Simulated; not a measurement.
Exchange energies: the exact (Fock) value of the Kohn-Sham orbitals and density-functional approximations, as 100 (|E| - |E exact|)/|E exact|, negative where the magnitude is too small. Species: Bk4+ [Rn] 5f7; N3+ [He] 2s2; Rf11+ [Rn] 5f7; Rf2+ [Rn] 5f14 7s2. Method: non-relativistic Kohn-Sham, PBE, spin-polarised, spherical densities, point nucleus; computed with a radial shooting solver on a logarithmic mesh with Libxc functionals. Every spin shell is full or empty, so the densities are truly spherical. Functionals are evaluated on that one density, not self-consistently.

| functional | Bk4+ | N3+ | Rf11+ | Rf2+ |
|---|---|---|---|---|
| exact (hartree) | -469.253 | -5.12570 | -519.728 | -527.453 |
| LDA | -3.51 | -12.75 | -3.44 | -3.35 |
| B88 | +0.04 | -0.14 | +0.03 | +0.08 |
| RPBE | -0.25 | +0.61 | -0.26 | -0.21 |
| OPTX | +2.10 | 0.00 | +2.16 | +2.22 |
| EV93 | -0.57 | +4.58 | -0.58 | -0.54 |
| TPSS | -0.49 | +0.52 | -0.51 | -0.47 |
| MS2 | -0.69 | +0.57 | -0.70 | -0.66 |
| Tao-Mo | -0.84 | +0.68 | -0.85 | -0.80 |

Run times: 4 timed runs behind this took 0.2 to 0.79 s of wall time each, on one thread (processor not recorded).
